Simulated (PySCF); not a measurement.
# Static response to an electric field

Compound: C8H10N2.
Geometry (PBE0-D3(BJ)/def2-SVP, Å), atoms numbered from 1 in this order:
```
atom  x, y, z in Å
C1     2.8387   -1.2407   -0.3303
C2     1.5329   -0.9477   -0.2772
C3     0.9776    0.3774   -0.0655
C4     1.5671    1.5980    0.2464
C5     0.4943    2.5028    0.3206
N6    -0.6648    1.9074    0.0717
N7    -0.3655    0.6298   -0.1510
C8    -1.3847   -0.3086   -0.5056
C9    -2.7197   -0.1573    0.1385
C10   -1.8421   -1.3081    0.5211
H11    3.6099   -0.4727   -0.2257
H12    3.1763   -2.2680   -0.4819
H13    0.8037   -1.7549   -0.3967
H14    2.6245    1.7934    0.4070
H15    0.5180    3.5680    0.5487
H16   -1.3473   -0.6257   -1.5533
H17   -3.5999   -0.3457   -0.4799
H18   -2.8172    0.6752    0.8378
H19   -2.0993   -2.3117    0.1726
H20   -1.3507   -1.2716    1.4967
```

Level: PBE0/def2-SVPD (PySCF), static field, nuclei fixed, core orbitals frozen in the response. The polarisability tensor in these axes (au):

```
x   133.86  -9.65  -1.71
y    -9.65 121.17   7.17
z    -1.71   7.17  71.90
```

Question: Diagonalise the tensor; give its mean and Δα, where Δα² is half the sum of the squared differences of the eigenvalues.

Answer: Principal values 70.88, 116.62 and 139.43 au; mean 108.97 au = 16.15 Å³ = 17.97 × 10⁻⁴⁰ C²·m²/J; Δα = 60.46 au (55 % of the mean).

Question: What is the dipole moment, and where does it point?

Answer: (0.28, -2.01, -0.18) D, 2.04 D in size, pointing from the negative to the positive side. Measured along this direction, the outermost atoms are H15 at the negative end and H12 at the positive end.

Question: What are the principal values of the traceless quadrupole moment, Θ = ½Σq(3rr − r²1), about the centre of nuclear charge?

Answer: -6.72, -3.18, 9.90 D·Å. The values depend on the origin, since the dipole doesn't vanish. The electronic extent ⟨r²⟩ about the same centre is 1459 bohr², a root-mean-square distance of 2.38 Å for the 72 electrons.

Question: Molar refractivity from α?

Answer: Lorentz–Lorenz: R = (4π/3)N_A α = 2.5225 cm³/(mol·Å³) × 16.15 Å³ = 40.7 cm³/mol, in the limit of long wavelengths.

Question: What depolarisation ratio follows for Rayleigh scattering of linearly polarised light, taking the static tensor?

Answer: ρ = 3Δα²/(45ᾱ² + 4Δα²) = 10967.9/(534396 + 14623.9) = 0.02.

Question: Sum over states: ᾱ = Σ f/ω², ω in Eh. What share falls to these 10 lowest TDDFT singlets (eV, f)? 5.01, 0.3701; 5.27, 0.0665; 5.93, 0.0022; 6.23, 0.0077; 6.62, 0.0382; 6.77, 0.0438; 6.87, 0.0096; 6.90, 0.0079; 6.96, 0.0420; 7.09, 0.0118.

Answer: They add up to 15.31 au, 14.0 % of the 108.97 au; the largest single term is 10.90 au, from the state at 5.01 eV. Terms in order: 10.90, 1.78, 0.05, 0.15, 0.65, 0.71, 0.15, 0.12, 0.64, 0.17 au. Higher excitations give the rest. The strengths listed sum to 0.600.

Question: Orientational against electronic polarisability at 298 K (dilute gas, rigid molecules)?

Answer: In Gaussian units μ²/3kT = 33.71 Å³ against 16.15 Å³, a ratio of 2.09; the Debye molar polarisation (4π/3)N_A(α + μ²/3kT) is 125.8 cm³/mol, leaving out the vibrational part.

Isolated species at its PBE0-D3(BJ)/def2-SVP geometry (one conformer only).

Cost: the TDDFT PBE0/def2-SVPD run behind this (20 atoms in its input) needed 4.5 min of wall time on one thread of Arm Neoverse V1, with a peak memory of 1.1 GiB. The host was shared with other jobs, which can slow a run.
